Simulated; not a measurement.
Reactions of `C[O][Ga]([SH])[O][SiH3]`.

Gas-phase electronic energies from the program, PBE0-D4/def2-TZVP geometries. CCSD(T)/CBS is the MP2 limit (def2-TZVPP, def2-QZVPP) plus CCSD(T) − MP2 in def2-TZVPP, frozen cores. This one scheme is used for every species. For Ga outer-core shells are correlated without core-valence functions, which leaves a few kJ/mol of doubt a bond. Scalar relativity is left out up to krypton. One conformer a species, not always the lowest.

| reaction | CCSD/CBS(def2) (kcal/mol) | MP2/CBS(def2) (kcal/mol) |
| --- | --- | --- |
| `C[O][Ga]([SH])[O][SiH3]` + H₂S → `C[O][Ga]([SH])[SH]` + `O[SiH3]` | -4.2 | -5.5 |
| `C[O][Ga]([SH])[O][SiH3]` + CH₄ → `C[O][Ga]([CH3])[SH]` + `O[SiH3]` | 18.5 | 18.3 |
| `C[O][Ga]([SH])[O][SiH3]` + H–F → `C[O][Ga]([F])[SH]` + `O[SiH3]` | -1.9 | -1.1 |
| `C[O][Ga]([SH])[O][SiH3]` + `[SiH3]O[SiH](S)Cl` → `C[O][Ga]([SH])[SH]` + `[SiH3]O[SiH](Cl)O[SiH3]` | -22.9 | -22.3 |
| `C[O][Ga]([SH])[O][SiH3]` + `CN[SiH2]O` → `CN([SiH3])[SiH2]O` + `C[O][Ga]([OH])[SH]` | 11.9 | 10.6 |

Task: Give the CCSD(T)/CBS values in the same order. (Best estimate.)

Result: the program gave: -4.6, 18.3, -1.5, -22.4, 11.1 kcal/mol.

Largest T1 diagnostic: 0.014, for `C[O][Ga]([F])[SH]`.

Wall-clock times of runs on species here: PBE0-D4/def2-TZVP vibrational analysis (7 runs), 1.2 s to 3.4 min each. They ran on 2 threads of AMD EPYC 7R13 or Arm Neoverse V2 (where recorded), plus one NVIDIA H100 GPU for 2 of the runs. Some shared hosts and GPUs; development build.
